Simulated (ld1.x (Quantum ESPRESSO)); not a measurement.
Pseudopotential generation for Ti (Z = 22): PAW, PBEsol, scalar-relativistic.

ld1.x (Quantum ESPRESSO) 7.5 was run on this input:

```
&input
   title='Ti', zed=22., rel=1, dft='PBESOL', iswitch=3,
   config='[Ar] 3d2 4s2 4p0 4f-2',
   nld=4, rlderiv=4.35, eminld=-2.0, emaxld=5.0, deld=0.02
 /
 &inputp
   pseudotype=3, lpaw=.true., tm=.true., lloc=-1, rcloc=1.95,
   nlcc=.true., new_core_ps=.true., rcore=1.25,
   which_augfun='BESSEL', rmatch_augfun=1.40,
   file_pseudopw='Ti.UPF', file_wfcaegen='ae.wfc', file_wfcncgen='nc.wfc', file_beta='beta', file_chi='chi', file_wfcusgen='us.wfc'
 /
7
4S  1  0   2.00   0.00  2.40  3.35  0.0
4S  1  0   0.00   0.05  2.40  3.35  0.0
4P  2  1   0.00   0.00  3.30  4.00  0.0
4P  2  1   0.00   4.25  3.30  4.00  0.0
3D  3  2   2.00   0.00  1.45  1.70  0.0
3D  3  2   0.00   2.65  1.45  1.70  0.0
4F  4  3  -2.00  -0.05  3.30  3.70  0.0
 &test
   configts(1)='3d2 4s2 4p0'
 /
```

Command:

```bash
ld1.x < Ti.in > Ti.out
```

The program printed (shortened: banner, matrices, multipoles, cross overlaps and the repeated all-electron block are left out):

```
Program LD1 v.7.5

     !!!!!!!!!!!!!!!!!!! WARNING !!!!!!!!!!!!!!!!!!!!!!!
     Message from routine ld1_readin:
     US requires at least two energies per channel 4F
     !!!!!!!!!!!!!!!!!!!!!!!!!!!!!!!!!!!!!!!!!!!!!!!!!!!
     --------------------------- All-electron run ----------------------------

     Ti
     scalar relativistic calculation

     atomic number is 22.00
     dft =PBESOL   lsd =0 sic =0 latt =0  beta=0.20 tr2=1.0E-14
     Exchange-correlation= PBESOL
                           (   1   4  10   8   0   0   0)
     mesh =1177 r(mesh) = 100.37945 a.u. xmin = -7.00 dx = 0.01250
     1 Ry =  13.60569312 eV, c = 137.03599908

     n l     nl                  e(Ry)          e(Ha)          e(eV)
     1 0     1S 1( 2.00)      -357.4167      -178.7084     -4862.9022
     2 0     2S 1( 2.00)       -39.4122       -19.7061      -536.2307
     2 1     2P 1( 6.00)       -32.6277       -16.3138      -443.9218
     3 0     3S 1( 2.00)        -4.5900        -2.2950       -62.4508
     3 1     3P 1( 6.00)        -2.8499        -1.4250       -38.7750
     3 2     3D 1( 2.00)        -0.3142        -0.1571        -4.2753
     4 0     4S 1( 2.00)        -0.3291        -0.1645        -4.4770
     4 1     4P 1( 0.00)        -0.1065        -0.0533        -1.4490

     final scf error:  3.3E-15 reached in  26 iterations

     Etot =   -1705.199513 Ry,    -852.599756 Ha,  -23200.421283 eV

     Ekin =    1719.319360 Ry,     859.659680 Ha,   23392.531586 eV
     Encl =   -4056.060737 Ry,   -2028.030369 Ha,  -55185.517678 eV
     Eh   =     713.404990 Ry,     356.702495 Ha,    9706.369370 eV
     Exc  =     -81.863125 Ry,     -40.931563 Ha,   -1113.804561 eV

     normalization and overlap integrals

     s(1S/1S) =  1.000000  <r> =   0.0696  <r2> =    0.0065  r(max) =   0.0455
     s(2S/2S) =  1.000000  <r> =   0.3253  <r2> =    0.1251  r(max) =   0.2682
     s(2P/2P) =  1.000000  <r> =   0.2901  <r2> =    0.1038  r(max) =   0.2196
     s(3S/3S) =  1.000000  <r> =   1.0078  <r2> =    1.1724  r(max) =   0.8685
     s(3P/3P) =  1.000000  <r> =   1.0868  <r2> =    1.3935  r(max) =   0.9016
     s(3D/3D) =  1.000000  <r> =   1.6171  <r2> =    3.5694  r(max) =   0.9841
     s(4S/4S) =  1.000000  <r> =   3.5013  <r2> =   14.1310  r(max) =   2.9196
     s(4P/4P) =  1.000000  <r> =   4.8116  <r2> =   27.3258  r(max) =   3.7960

     ------------------------ End of All-electron run ------------------------

     --------------------- Generating PAW atomic setup --------------------

      Generating local potential from pseudized AE potential:
      Matching radius rcloc =   1.9500

      Local pseudo, rcloc= 1.933 Estimated cut-off energy=     6.62 Ry

      Computing core charge for nlcc:

       r > 1.26 : true rho core
      Core charge pseudized with two Bessel functions
      Integrated core pseudo-charge :  10.40
      Wfc-us  4S rcutus= 3.350  Estimated cut-off energy=     4.13 Ry
      Wfc-us  4S rcutus= 3.350  Estimated cut-off energy=     4.99 Ry
      Wfc-us  4P rcutus= 3.991  Estimated cut-off energy=     4.74 Ry
      Wfc-us  4P rcutus= 3.991  Estimated cut-off energy=     8.02 Ry
      Wfc-us  3D rcutus= 1.706  Estimated cut-off energy=    39.32 Ry
      Wfc-us  3D rcutus= 1.706  Estimated cut-off energy=    72.48 Ry
      Wfc-us  4F rcutus= 3.702  Estimated cut-off energy=    10.08 Ry

     Required augmentation: BESSEL   radius:    1.400000
     Suggested rho cutoff for augmentation:  77.32 Ry

     Estimated PAW energy =  -85.124768 Ryd

     ------------------- End of pseudopotential generation -------------------

     Computing logarithmic derivative in   4.32853
     Computing logarithmic derivative in   4.32853
     Computing the partial wave expansion
     R is outside the sphere for l=    0 j= 0.00
     R is outside the sphere for l=    0 j= 0.00
     R is outside the sphere for l=    1 j= 0.00
     R is outside the sphere for l=    1 j= 0.00
     R is outside the sphere for l=    2 j= 0.00
     R is outside the sphere for l=    2 j= 0.00
     R is outside the sphere for l=    3 j= 0.00

     ---------------------- Testing the pseudopotential ----------------------

     Ti
     scalar relativistic calculation

     atomic number is 22.00   valence charge is  4.00
     dft = SLA  PW   PSX  PSC   lsd =0 sic =0 latt =0  beta=0.20 tr2=1.0E-14
     mesh =1177 r(mesh) = 100.37945 xmin = -7.00 dx = 0.01250

     n l     nl             e AE (Ry)        e PS (Ry)    De AE-PS (Ry)
     3 2     3D   1( 2.00)       -0.31423       -0.31423        0.00000
     1 0     4S   1( 2.00)       -0.32905       -0.32905        0.00000
     2 1     4P   1( 0.00)       -0.10650       -0.10650        0.00000

     eps = 7.5E-15  iter =  5

     Etot =   -1705.199513 Ry,    -852.599756 Ha,  -23200.421283 eV
     Etotps =   -85.124770 Ry,     -42.562385 Ha,   -1158.181500 eV

     Ekin =      18.114420 Ry,       9.057210 Ha,     246.459241 eV
     Encl =     -27.309284 Ry,     -13.654642 Ha,    -371.561735 eV
     Ehrt =       5.933217 Ry,       2.966609 Ha,      80.725530 eV
     Ecxc =     -81.863123 Ry,     -40.931562 Ha,   -1113.804536 eV
     (Ecc =     -16.279765 Ry,      -8.139883 Ha,    -221.497488 eV)

     ---------------------- End of pseudopotential test ----------------------
```

Note: ghost state, extra bound levels that the all-electron valence spectrum of the same l lacks: s at -8.8 eV (f not tested). A true bound ghost makes a file unfit for plane-wave use. Its overlap operator is not positive definite in a basis up to 400 Ry (lowest eigenvalue f -17.04), so the file is unfit for use: the generalised eigenproblem breaks down once the basis is large enough, and its test numbers describe a broken file.

Generation and configuration tests took about 1.6 s on one core of a shared server CPU.
